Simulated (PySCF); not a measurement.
# Po²⁺: ionisation energy

Po²⁺ [Xe] 4f14 5d10 6s2 6p2 (3P) → Po³⁺ [Xe] 4f14 5d10 6s2 6p1 (2P), as a difference of total energies. All numbers are calculated (PySCF 2.14, the spin-free X2C one-electron Hamiltonian (Gaussian nucleus), in aug-cc-pVQZ-DK3 (10s9p7d4f2g, 118 functions)). Correlated levels: valence: [Xe] 4f14 5d10 frozen. The calculations carry no spin-orbit coupling.

Task: Order these methods by the ionisation energy they give, lowest first.
A. SCS-MP2 (valence)
B. CCSD (valence)
C. MP2 (valence)
D. UHF

Result: D (25.628 eV), A (25.883 eV), C (25.940 eV), B (25.972 eV).

Spin-orbit coupling is strong in these open shells (close to jj coupling). The scalar numbers leave it out and a first-order estimate fails, so it can dominate the gap to the real levels.

Errors of the correlated levels include the incompleteness of this basis and the frozen core.

For comparison: 27.3 ± 0.7 eV (semi-empirical (NIST evaluation); NIST Atomic Spectra Database, ionization energies).
